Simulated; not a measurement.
**Molecular dynamics of CH$_{2}$STe**

input.yaml

```yaml
crystal:
  periodic: [false, false, false]
  atoms:
    - { symbol: C, position_ang: [-0.275534, 0.239631, -0.157792] }
    - { symbol: S, position_ang: [-0.357546, -1.150631, 0.949651] }
    - { symbol: Te, position_ang: [1.787377, -0.37834, 0.094639] }
    - { symbol: H, position_ang: [-0.495496, 1.209159, 0.271452] }
    - { symbol: H, position_ang: [-0.658801, 0.080171, -1.157939] }
magnetization:
  spin_polarized: true
basis:
  gaussian: { orbitals: def2-SVP }
hamiltonian:
  xc: hf
md:
  timestep: 0.25
  n_steps: 100
  ensemble: nvt_nose_hoover
  temperature: 500.0
  initial_velocities: maxwell_boltzmann
  seed: 797368
  nose_hoover: { tau: 1.0, chain_length: 1 }
```

Command:

```bash
$ dft run input.yaml --threads 1 --pin off --max-ram 2048MiB --backend cpu --events-out ev --progress --plain --runs-dir out
```

It starts from a relaxed structure.

Output, in part (one step line in 2, the closing report, with atoms numbered from 0):

```
md step     0: t =     0.00 fs  T =   500.0 K  F+E_penalty+E_count = -19139.56320698 eV  E_kin = 0.193890 eV  conserved = -19139.36931699 eV  (102 SCF iters)
md step     2: t =     0.50 fs  T =   483.2 K  F+E_penalty+E_count = -19139.55633564 eV  E_kin = 0.187371 eV  conserved = -19139.36927665 eV  (50 SCF iters)
md step     4: t =     1.00 fs  T =   445.3 K  F+E_penalty+E_count = -19139.53789672 eV  E_kin = 0.172675 eV  conserved = -19139.36918939 eV  (50 SCF iters)
md step     6: t =     1.50 fs  T =   411.9 K  F+E_penalty+E_count = -19139.51252684 eV  E_kin = 0.159736 eV  conserved = -19139.36908716 eV  (50 SCF iters)
md step     8: t =     2.00 fs  T =   406.2 K  F+E_penalty+E_count = -19139.48492470 eV  E_kin = 0.157498 eV  conserved = -19139.36899433 eV  (50 SCF iters)
md step    10: t =     2.50 fs  T =   444.6 K  F+E_penalty+E_count = -19139.45872598 eV  E_kin = 0.172425 eV  conserved = -19139.36892636 eV  (51 SCF iters)
md step    12: t =     3.00 fs  T =   533.7 K  F+E_penalty+E_count = -19139.43640478 eV  E_kin = 0.206955 eV  conserved = -19139.36889220 eV  (52 SCF iters)
md step    14: t =     3.50 fs  T =   645.4 K  F+E_penalty+E_count = -19139.41926076 eV  E_kin = 0.250267 eV  conserved = -19139.36889509 eV  (51 SCF iters)
md step    16: t =     4.00 fs  T =   697.9 K  F+E_penalty+E_count = -19139.40704700 eV  E_kin = 0.270638 eV  conserved = -19139.36893073 eV  (51 SCF iters)
md step    18: t =     4.50 fs  T =   632.9 K  F+E_penalty+E_count = -19139.39795239 eV  E_kin = 0.245416 eV  conserved = -19139.36898764 eV  (50 SCF iters)
md step    20: t =     5.00 fs  T =   503.6 K  F+E_penalty+E_count = -19139.38964267 eV  E_kin = 0.195302 eV  conserved = -19139.36905029 eV  (51 SCF iters)
md step    22: t =     5.50 fs  T =   391.7 K  F+E_penalty+E_count = -19139.38019019 eV  E_kin = 0.151900 eV  conserved = -19139.36910310 eV  (50 SCF iters)
md step    24: t =     6.00 fs  T =   327.0 K  F+E_penalty+E_count = -19139.36800200 eV  E_kin = 0.126790 eV  conserved = -19139.36913243 eV  (49 SCF iters)
md step    26: t =     6.50 fs  T =   308.3 K  F+E_penalty+E_count = -19139.35142005 eV  E_kin = 0.119564 eV  conserved = -19139.36912500 eV  (50 SCF iters)
md step    28: t =     7.00 fs  T =   334.1 K  F+E_penalty+E_count = -19139.32853338 eV  E_kin = 0.129571 eV  conserved = -19139.36906481 eV  (50 SCF iters)
md step    30: t =     7.50 fs  T =   412.6 K  F+E_penalty+E_count = -19139.29748964 eV  E_kin = 0.160014 eV  conserved = -19139.36893324 eV  (50 SCF iters)
md step    32: t =     8.00 fs  T =   555.6 K  F+E_penalty+E_count = -19139.25807664 eV  E_kin = 0.215461 eV  conserved = -19139.36872221 eV  (50 SCF iters)
md step    34: t =     8.50 fs  T =   735.0 K  F+E_penalty+E_count = -19139.21547391 eV  E_kin = 0.285034 eV  conserved = -19139.36847701 eV  (53 SCF iters)
md step    36: t =     9.00 fs  T =   825.0 K  F+E_penalty+E_count = -19139.18273759 eV  E_kin = 0.319911 eV  conserved = -19139.36833866 eV  (53 SCF iters)
md step    38: t =     9.50 fs  T =   728.9 K  F+E_penalty+E_count = -19139.17150302 eV  E_kin = 0.282646 eV  conserved = -19139.36843021 eV  (52 SCF iters)
md step    40: t =    10.00 fs  T =   549.3 K  F+E_penalty+E_count = -19139.17826535 eV  E_kin = 0.213011 eV  conserved = -19139.36867415 eV  (50 SCF iters)
md step    42: t =    10.50 fs  T =   407.5 K  F+E_penalty+E_count = -19139.19028072 eV  E_kin = 0.158005 eV  conserved = -19139.36890834 eV  (51 SCF iters)
md step    44: t =    11.00 fs  T =   326.5 K  F+E_penalty+E_count = -19139.19813576 eV  E_kin = 0.126622 eV  conserved = -19139.36905098 eV  (49 SCF iters)
md step    46: t =    11.50 fs  T =   292.8 K  F+E_penalty+E_count = -19139.19790391 eV  E_kin = 0.113545 eV  conserved = -19139.36909246 eV  (51 SCF iters)
md step    48: t =    12.00 fs  T =   297.1 K  F+E_penalty+E_count = -19139.18843345 eV  E_kin = 0.115217 eV  conserved = -19139.36904701 eV  (49 SCF iters)
md step    50: t =    12.50 fs  T =   342.6 K  F+E_penalty+E_count = -19139.16926414 eV  E_kin = 0.132845 eV  conserved = -19139.36892985 eV  (53 SCF iters)
md step    52: t =    13.00 fs  T =   442.8 K  F+E_penalty+E_count = -19139.13992837 eV  E_kin = 0.171696 eV  conserved = -19139.36875361 eV  (52 SCF iters)
md step    54: t =    13.50 fs  T =   602.8 K  F+E_penalty+E_count = -19139.10076889 eV  E_kin = 0.233757 eV  conserved = -19139.36853532 eV  (58 SCF iters)
md step    56: t =    14.00 fs  T =   760.0 K  F+E_penalty+E_count = -19139.05599218 eV  E_kin = 0.294714 eV  conserved = -19139.36830928 eV  (53 SCF iters)
md step    58: t =    14.50 fs  T =   778.5 K  F+E_penalty+E_count = -19139.01712287 eV  E_kin = 0.301893 eV  conserved = -19139.36812645 eV  (52 SCF iters)
md step    60: t =    15.00 fs  T =   651.3 K  F+E_penalty+E_count = -19138.99905457 eV  E_kin = 0.252561 eV  conserved = -19139.36802400 eV  (60 SCF iters)
md step    62: t =    15.50 fs  T =   523.4 K  F+E_penalty+E_count = -19139.00974002 eV  E_kin = 0.202950 eV  conserved = -19139.36800994 eV  (51 SCF iters)
md step    64: t =    16.00 fs  T =   473.9 K  F+E_penalty+E_count = -19139.04787340 eV  E_kin = 0.183780 eV  conserved = -19139.36807805 eV  (51 SCF iters)
md step    66: t =    16.50 fs  T =   492.3 K  F+E_penalty+E_count = -19139.10723823 eV  E_kin = 0.190908 eV  conserved = -19139.36822130 eV  (52 SCF iters)
md step    68: t =    17.00 fs  T =   534.8 K  F+E_penalty+E_count = -19139.17879778 eV  E_kin = 0.207367 eV  conserved = -19139.36842833 eV  (52 SCF iters)
md step    70: t =    17.50 fs  T =   551.8 K  F+E_penalty+E_count = -19139.25109899 eV  E_kin = 0.213977 eV  conserved = -19139.36867187 eV  (52 SCF iters)
md step    72: t =    18.00 fs  T =   518.8 K  F+E_penalty+E_count = -19139.31289253 eV  E_kin = 0.201175 eV  conserved = -19139.36890434 eV  (52 SCF iters)
md step    74: t =    18.50 fs  T =   452.5 K  F+E_penalty+E_count = -19139.35752093 eV  E_kin = 0.175472 eV  conserved = -19139.36907475 eV  (54 SCF iters)
md step    76: t =    19.00 fs  T =   386.5 K  F+E_penalty+E_count = -19139.38467368 eV  E_kin = 0.149874 eV  conserved = -19139.36915391 eV  (52 SCF iters)
md step    78: t =    19.50 fs  T =   344.5 K  F+E_penalty+E_count = -19139.39843595 eV  E_kin = 0.133604 eV  conserved = -19139.36914258 eV  (52 SCF iters)
md step    80: t =    20.00 fs  T =   340.5 K  F+E_penalty+E_count = -19139.40470505 eV  E_kin = 0.132043 eV  conserved = -19139.36906499 eV  (51 SCF iters)
md step    82: t =    20.50 fs  T =   388.9 K  F+E_penalty+E_count = -19139.40988630 eV  E_kin = 0.150810 eV  conserved = -19139.36896233 eV  (51 SCF iters)
md step    84: t =    21.00 fs  T =   504.8 K  F+E_penalty+E_count = -19139.42023344 eV  E_kin = 0.195736 eV  conserved = -19139.36888926 eV  (50 SCF iters)
md step    86: t =    21.50 fs  T =   666.2 K  F+E_penalty+E_count = -19139.43995961 eV  E_kin = 0.258358 eV  conserved = -19139.36889837 eV  (52 SCF iters)
md step    88: t =    22.00 fs  T =   756.6 K  F+E_penalty+E_count = -19139.46723916 eV  E_kin = 0.293383 eV  conserved = -19139.36899746 eV  (52 SCF iters)
md step    90: t =    22.50 fs  T =   672.0 K  F+E_penalty+E_count = -19139.49337342 eV  E_kin = 0.260592 eV  conserved = -19139.36912607 eV  (52 SCF iters)
md step    92: t =    23.00 fs  T =   497.9 K  F+E_penalty+E_count = -19139.51060460 eV  E_kin = 0.193091 eV  conserved = -19139.36921889 eV  (52 SCF iters)
md step    94: t =    23.50 fs  T =   356.9 K  F+E_penalty+E_count = -19139.51776306 eV  E_kin = 0.138387 eV  conserved = -19139.36926005 eV  (51 SCF iters)
md step    96: t =    24.00 fs  T =   279.7 K  F+E_penalty+E_count = -19139.51719075 eV  E_kin = 0.108471 eV  conserved = -19139.36926169 eV  (51 SCF iters)
md step    98: t =    24.50 fs  T =   257.7 K  F+E_penalty+E_count = -19139.51107924 eV  E_kin = 0.099937 eV  conserved = -19139.36923713 eV  (50 SCF iters)
md step   100: t =    25.00 fs  T =   288.9 K  F+E_penalty+E_count = -19139.50044689 eV  E_kin = 0.112016 eV  conserved = -19139.36919434 eV  (107 SCF iters)
Total energy: -19139.50044689 eV, -703.3636682038 hartree
Atom 0 at    -0.221285     0.238816    -0.159373 Å, force    -1.002036     0.414984    -0.860441 eV/Å
Atom 1 at    -0.373214    -1.163969     0.964083 Å, force     0.310806     0.467863    -0.519763 eV/Å
Atom 2 at     1.785448    -0.375429     0.091841 Å, force     0.420653    -0.322338     0.338070 eV/Å
Atom 3 at    -0.481789     1.222506     0.228240 Å, force     0.166140    -0.245260     0.245328 eV/Å
Atom 4 at    -0.576426     0.132229    -1.200691 Å, force     0.104438    -0.315248     0.796806 eV/Å
Dipole moment:     0.042222     0.299766    -0.244978 e Å
```

The run went to its last step. The conserved energy stayed within 0.26 meV per atom of its start (net change 0.025 meV per atom), so the integration is sound. A run of 0.025 ps of so small a system gives no equilibrium averages.

The same pairs are bonded in the first frame and the last. Pairs count as bonded within 1.25 times the sum of covalent radii (0.12 Å more for H–H).

Last frame:

```xyz
5
Properties=species:S:1:pos:R:3
C -0.221 0.239 -0.159
S -0.373 -1.164 0.964
Te 1.785 -0.375 0.092
H -0.482 1.222 0.228
H -0.576 0.132 -1.201
```

Time of the run: 3.1 min on 1 thread of Arm Neoverse V1, with other jobs on the host, peak memory 0.17 GiB.
